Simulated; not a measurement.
Results of a calculation; reference values are marked as such.
Isoelectronic series with 6 electrons, each ion in its NIST ground configuration. Level of theory: Dirac Kohn-Sham, PBEsol, spin-unpolarised, spherical densities, point nucleus; open shells are shared between the two j in proportion to 2j + 1 (a radial shooting solver on a logarithmic mesh with Libxc functionals). Total energies (hartree) and orbital eigenvalues (eV):

| ion | configuration | E (hartree) | 2p3/2 | 2p1/2 | 2s1/2 |
|---|---|---|---|---|---|
| At79+ | [He] 2s2 2p2 | -11784.0793 | -22677.46 | -25501.98 | -25872.17 |
| Th84+ | [He] 2s2 2p2 | -13451.3749 | -25638.64 | -29356.45 | -29770.32 |
| Am89+ | [He] 2s2 2p2 | -15288.8283 | -28795.29 | -33649.49 | -34113.80 |
| Fm94+ | [He] 2s2 2p2 | -17320.8138 | -32150.74 | -38451.49 | -38975.07 |
| Db99+ | [He] 2s2 2p2 | -19580.2293 | -35708.44 | -43857.64 | -44452.41 |
| Ds104+ | [He] 2s2 2p2 | -22113.3206 | -39471.98 | -50002.00 | -50684.65 |

Run times: 6 timed runs behind this took 0.04 s of wall time each, on one thread (processor not recorded).
